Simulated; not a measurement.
All-electron atom: No2+ in [Rn] 5f14.

Method: Dirac Kohn-Sham, PBE, spin-unpolarised, spherical densities, finite nucleus; Fermi nuclear charge, rms radius 5.9 fm (estimated from 0.836 A^(1/3) + 0.57 fm); computed with a radial shooting solver on a logarithmic mesh with Libxc functionals.

Energy parts (Ry):
| part | energy |
|---|---|
| total | -73517.9752 |
| kinetic | 96018.2423 |
| electron-nucleus | -195292.5461 |
| Hartree | 26922.2852 |
| exchange-correlation | -1165.9566 |

Orbitals (lengths in bohr, moments of r in powers of bohr):
1s1/2: occ. 2; eigenvalue (Ry) -10986.77; <r> 0.01162; <r^4> 1.109e-07; small-component weight 1.63e-01
2s1/2: occ. 2; eigenvalue (Ry) -2138.092; <r> 0.04784; <r^4> 0.00001418; small-component weight 3.92e-02
2p1/2: occ. 2; eigenvalue (Ry) -2072.977; <r> 0.03804; <r^4> 7.781e-06; small-component weight 3.96e-02
2p3/2: occ. 4; eigenvalue (Ry) -1596.260; <r> 0.04974; <r^4> 0.00001798; small-component weight 3.18e-02
3s1/2: occ. 2; eigenvalue (Ry) -557.3492; <r> 0.1253; <r^4> 0.0005041; small-component weight 1.37e-02
3p1/2: occ. 2; eigenvalue (Ry) -526.6658; <r> 0.1169; <r^4> 0.0004171; small-component weight 1.37e-02
3p3/2: occ. 4; eigenvalue (Ry) -413.9017; <r> 0.1377; <r^4> 0.0007648; small-component weight 1.14e-02
3d3/2: occ. 4; eigenvalue (Ry) -365.6827; <r> 0.1180; <r^4> 0.0004708; small-component weight 1.13e-02
3d5/2: occ. 6; eigenvalue (Ry) -344.3649; <r> 0.1240; <r^4> 0.0005551; small-component weight 1.07e-02
4s1/2: occ. 2; eigenvalue (Ry) -150.6746; <r> 0.2700; <r^4> 0.009740; small-component weight 5.16e-03
4p1/2: occ. 2; eigenvalue (Ry) -136.2257; <r> 0.2666; <r^4> 0.009625; small-component weight 5.07e-03
4p3/2: occ. 4; eigenvalue (Ry) -105.3443; <r> 0.3060; <r^4> 0.01640; small-component weight 4.18e-03
4d3/2: occ. 4; eigenvalue (Ry) -82.59170; <r> 0.2991; <r^4> 0.01622; small-component weight 3.96e-03
4d5/2: occ. 6; eigenvalue (Ry) -77.17498; <r> 0.3103; <r^4> 0.01863; small-component weight 3.76e-03
4f5/2: occ. 6; eigenvalue (Ry) -47.19214; <r> 0.2921; <r^4> 0.01689; small-component weight 3.42e-03
4f7/2: occ. 8; eigenvalue (Ry) -45.66969; <r> 0.2974; <r^4> 0.01803; small-component weight 3.34e-03
5s1/2: occ. 2; eigenvalue (Ry) -35.58292; <r> 0.5464; <r^4> 0.1558; small-component weight 1.82e-03
5p1/2: occ. 2; eigenvalue (Ry) -29.52131; <r> 0.5612; <r^4> 0.1780; small-component weight 1.71e-03
5p3/2: occ. 4; eigenvalue (Ry) -21.39455; <r> 0.6439; <r^4> 0.3087; small-component weight 1.37e-03
5d3/2: occ. 4; eigenvalue (Ry) -12.53665; <r> 0.7009; <r^4> 0.4678; small-component weight 1.14e-03
5d5/2: occ. 6; eigenvalue (Ry) -11.34487; <r> 0.7290; <r^4> 0.5497; small-component weight 1.07e-03
5f5/2: occ. 6; eigenvalue (Ry) -1.61841; <r> 1.030; <r^4> 3.825; small-component weight 5.85e-04
5f7/2: occ. 8; eigenvalue (Ry) -1.44626; <r> 1.072; <r^4> 4.732; small-component weight 5.50e-04
6s1/2: occ. 2; eigenvalue (Ry) -5.76130; <r> 1.209; <r^4> 3.887; small-component weight 4.34e-04
6p1/2: occ. 2; eigenvalue (Ry) -3.94951; <r> 1.346; <r^4> 6.287; small-component weight 3.47e-04
6p3/2: occ. 4; eigenvalue (Ry) -2.73021; <r> 1.634; <r^4> 13.96; small-component weight 2.30e-04
6d3/2: occ. 0; eigenvalue (Ry) -0.98705; <r> 2.550; <r^4> 99.09; small-component weight 8.55e-05
6d5/2: occ. 0; eigenvalue (Ry) -0.92656; <r> 2.700; <r^4> 122.9; small-component weight 7.46e-05
7s1/2: occ. 0; eigenvalue (Ry) -1.18475; <r> 3.147; <r^4> 176.7; small-component weight 6.10e-05
7p1/2: occ. 0; eigenvalue (Ry) -0.85294; <r> 3.745; <r^4> 359.6; small-component weight 4.35e-05
7p3/2: occ. 0; eigenvalue (Ry) -0.71414; <r> 4.331; <r^4> 636.4; small-component weight 3.53e-05

The highest occupied level is 5f7/2 at -19.677 eV. For comparison, the ionisation energy in NIST's Atomic Spectra Database is 25.8 eV (semi-empirical). In exact Kohn-Sham theory the highest level is minus the ionisation energy, but local and semilocal functionals leave it too shallow, through self-interaction and a potential that decays too fast; potentials with the right tail come closer.

Cost: the calculation behind this took 0.3 s on one thread (processor not recorded).
